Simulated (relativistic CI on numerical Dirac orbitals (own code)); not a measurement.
Ds⁸¹⁺: sensitivity of the levels to the model

Base calculation: Dirac-Coulomb-Breit CI, separate exchange-only KLI orbitals for each configuration, QED by a radiative potential, unscaled Slater integrals.

CI space (outside the closed core [Ar]): 3d¹⁰4s, 3d¹⁰4p, 3d¹⁰4d, 3d¹⁰4f, 3d¹⁰5s, 3d¹⁰5p, 3d¹⁰5d, 3d⁹4s², 3d¹⁰5f, 3d¹⁰5g, 3d⁹4p², 3d⁸4s4p², 3d⁹4p4d, 3d¹⁰6s, 3d⁹4s4p, 3d¹⁰6p. Levels of other configurations are missing.

The lowest level and the first level of each name with at least 55 % of one term (blank where a level has no safe partner in the second run):

```csv
Level,Base (eV),Shift (eV)
3d¹⁰4s ²S1/2,0.00,0.00
3d¹⁰4p ²P°1/2,201.83,+5.89
3d¹⁰4p ²P°3/2,1082.74,+6.05
3d¹⁰4d ²D3/2,1361.03,+7.93
3d¹⁰4d ²D5/2,1522.18,+7.64
3d¹⁰4f ²F°5/2,1804.21,+8.06
3d¹⁰4f ²F°7/2,1855.91,+7.90
3d¹⁰5s ²S1/2,3097.78,+4.13
3d¹⁰5p ²P°1/2,3196.55,+6.90
3d¹⁰5p ²P°3/2,3617.25,+6.93
3d¹⁰5d ²D3/2,3752.53,+7.86
3d⁹4s² ²D5/2,3810.26,-7.88
3d¹⁰5d ²D5/2,3832.35,+7.71
3d¹⁰5f ²F°5/2,3959.43,+7.93
3d¹⁰5f ²F°7/2,3987.83,+7.80
3d¹⁰5g ²G7/2,4058.47,+7.86
3d¹⁰5g ²G9/2,4071.77,+7.81
3d⁹4s² ²D3/2,4245.53,-8.71
3d⁹4s4p ⁴F°3/2,4422.45,-2.82
3d¹⁰6s ²S1/2,4650.83,+5.79
3d¹⁰6p ²P°1/2,4705.71,+7.31
3d⁹4s4p ⁴F°9/2,4870.54,-1.81
```

At this charge energies of transitions that change n are usually good to better than 1 %, and those within a shell (Δn = 0) to a few per cent.

Question: One thing was changed in a second run, which moved the levels as shown. Which?
A. QED terms removed
B. Breit term removed
C. configuration mixing switched off

Answer: A. QED terms removed. QED shifts follow the density of s (and p1/2) electrons at the nucleus, so configurations move by their count of such electrons; where none moves, the smaller shifts of p3/2 electrons and of j = l + 1/2 against j = l − 1/2 set the pattern.

LS names give the leading component of a level, which can be under half, so a name can repeat, a term be missing and a line seem to break the LS rules.

Of two timed runs behind this, the shorter needed 0.59 s of wall time and the longer 0.91 s, on one thread (processor not recorded).
